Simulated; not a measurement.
Species: Ra II. Configuration: [Rn] 7s1 (the NIST ground configuration).

Calculated with a radial shooting solver on a logarithmic mesh with Libxc functionals: non-relativistic Kohn-Sham, r2SCAN, spin-polarised, spherical densities, point nucleus; open shells are filled with parallel spins first (spin-orbit coupling, left out, can overturn this in heavy ions); meta-GGA in the generalised Kohn-Sham scheme; relativity is left out, which matters for an element this heavy.

Energy parts (hartree):
| part | energy |
|---|---|
| total | -23098.6411 |
| kinetic | 23093.7667 |
| electron-nucleus | -54814.0205 |
| Hartree | 9027.3731 |
| exchange-correlation | -405.7605 |

Orbitals (lengths in bohr, moments of r in powers of bohr):
| orbital | occ. | eigenvalue (hartree) | <r^2> |
|---|---|---|---|
| 1s up | 1 | -3368.541 | 0.0003949 |
| 1s down | 1 | -3368.540 | 0.0003949 |
| 2s up | 1 | -579.3095 | 0.006085 |
| 2s down | 1 | -579.3094 | 0.006085 |
| 2p up | 3 | -559.2696 | 0.004476 |
| 2p down | 3 | -559.2695 | 0.004476 |
| 3s up | 1 | -143.7112 | 0.03692 |
| 3s down | 1 | -143.7111 | 0.03692 |
| 3p up | 3 | -134.0389 | 0.03379 |
| 3p down | 3 | -134.0388 | 0.03379 |
| 3d up | 5 | -116.0038 | 0.02572 |
| 3d down | 5 | -116.0037 | 0.02572 |
| 4s up | 1 | -35.25369 | 0.1687 |
| 4s down | 1 | -35.25342 | 0.1687 |
| 4p up | 3 | -30.84280 | 0.1706 |
| 4p down | 3 | -30.84251 | 0.1706 |
| 4d up | 5 | -22.66682 | 0.1723 |
| 4d down | 5 | -22.66651 | 0.1723 |
| 4f up | 7 | -11.47037 | 0.1702 |
| 4f down | 7 | -11.47005 | 0.1702 |
| 5s up | 1 | -7.49889 | 0.7529 |
| 5s down | 1 | -7.49823 | 0.7528 |
| 5p up | 3 | -5.86527 | 0.8354 |
| 5p down | 3 | -5.86456 | 0.8352 |
| 5d up | 5 | -3.06695 | 1.103 |
| 5d down | 5 | -3.06579 | 1.102 |
| 6s up | 1 | -1.26866 | 3.971 |
| 6s down | 1 | -1.26653 | 3.985 |
| 6p up | 3 | -0.83962 | 5.150 |
| 6p down | 3 | -0.83735 | 5.090 |
| 7s up | 1 | -0.26723 | 25.33 |

The highest occupied level is 7s up at -7.272 eV. The spin density at the nucleus is 8.151 e/bohr^3 (1s 0.033, 2s 0.014, 3s 0.010, 4s 0.001, 5s 0.025, 6s 0.324, 7s 7.745). Spin moment in Bohr magnetons: 1. The electron density at the nucleus is 4.91e+05 e/bohr^3.

The run behind this took 0.53 s of wall time on one thread (processor not recorded).
